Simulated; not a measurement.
Reading a saddle point

A first-order saddle point of C2H7BClN, singlet, PBE0-D4/def2-TZVP, with one imaginary mode of 350i cm⁻¹:

```csv
atom,x (Å),y (Å),z (Å)
B1,-0.3586,0.3176,-1.0617
H2,-0.8271,-0.9169,-1.1137
N3,-0.0998,0.6136,0.3403
C4,-0.4418,-0.2087,1.4717
C5,1.0955,0.3677,-0.3848
H6,0.0269,-0.8807,-1.4582
Cl7,-1.1505,1.2832,-2.3347
H8,0.0753,0.1503,2.3653
H9,-1.5165,-0.1514,1.6525
H10,-0.1677,-1.2667,1.3307
H11,1.6632,-0.5381,-0.1577
H12,1.7010,1.2301,-0.6499
```

Program: an electronic-structure code. Basis: def2-TZVPP and def2-QZVPP. Cores are frozen in the correlated methods. Extrapolation: Hartree–Fock as exp(−7.88 √X), correlation as X^−2.97.

(1) Which contacts change along the imaginary mode, and what lies on either side? (A judgement: the text doesn't fix the answer.)

(2) Which side is lower, and how far does the saddle lie above each? (To be estimated.)

No T1 diagnostic of these runs exceeds 0.012.

Results:

(1) By the calculation: The step is C₂H₇BClN ([CH3][N]([CH3])[BH][Cl]) → C₂H₅BClN ([CH3][N]1[CH2][B]1[Cl]) + H₂, with the molecules in contact on both sides. Shortening one way: B1–C5, H2–H6; lengthening the same way: B1–H2, C5–H6.
```json
{"pair": "B1–C5", "one side (Å)": "2.52", "saddle (Å)": "1.60", "other side (Å)": "1.55"}
{"pair": "H2–H6", "one side (Å)": "3.82", "saddle (Å)": "0.92", "other side (Å)": "0.75"}
{"pair": "B1–H2", "one side (Å)": "1.19", "saddle (Å)": "1.32", "other side (Å)": "3.09"}
{"pair": "C5–H6", "one side (Å)": "1.09", "saddle (Å)": "1.96", "other side (Å)": "3.78"}
```

(2) The calculation gives: The side with B1–H2, C5–H6 short is lower by 2.487 eV; the saddle lies 3.368 eV above it and 0.881 eV above the other (CCSD(T) at an estimated basis limit (MP2 extrapolated from triple and quadruple zeta, plus CCSD(T) − MP2 in triple zeta); electronic energies).

Labels in which every atom is bracketed show which atoms are joined, not bond orders.

For scale, one of the runs: CCSD(T)/def2-TZVPP, 264 basis functions, launched by `dft run in.yaml --threads 8 --pin off --events-out ev --progress --plain --max-ram 19148MiB`. Hardware: 8 CPU threads of an Intel Xeon Platinum 8488C, shared host. Wall time 54 s; peak host memory 6.6 GiB.
